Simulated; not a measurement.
Molecule: CH₃Mg, charge 0, multiplicity 2. 
Geometry from a B3LYP-D3(BJ)/def2-TZVP optimisation:
```xyz
5

Mg    -0.6872    -0.3966    -0.5519
C      0.8270     0.4772     0.6641
H      1.3509    -0.2981     1.2286
H      0.3829     1.1853     1.3681
H      1.5509     1.0082     0.0409
```
Charge 0, spin multiplicity 2.

Wanted: vertical electron affinity (to the singlet state of charge -1; a negative value means that the extra electron is unbound and the number depends on the basis; each state is the SCF solution reached for its spin; for the singlet the Hartree-Fock reference is unstable and T1 is 0.017), in eV. Cores are frozen in MP2, double hybrids, RPA and coupled cluster. Open shells: UHF or UKS. Spin-orbit coupling is left out. Non-relativistic. Anions need diffuse functions: plain sets have none, and the def2-D sets add few, on some elements no p functions. Basis-set limits of correlation are two-point, X^-3; Hartree-Fock from the larger set.

| level | program | vertical electron affinity (eV) |
|---|---|---|
| HF/def2-QZVPPD | unnamed code | -0.11 |
| wB97X-V/def2-TZVPD | unnamed code | 0.64 |
| B2PLYP/def2-TZVPD | unnamed code | 0.60 |
| MP2/def2-SVPD | unnamed code | 0.42 |
| MP2/def2-TZVPPD | unnamed code | 0.49 |
| CCSD(T)/CBS(def2-TZVPPD,def2-QZVPPD) | unnamed code | 0.81 |
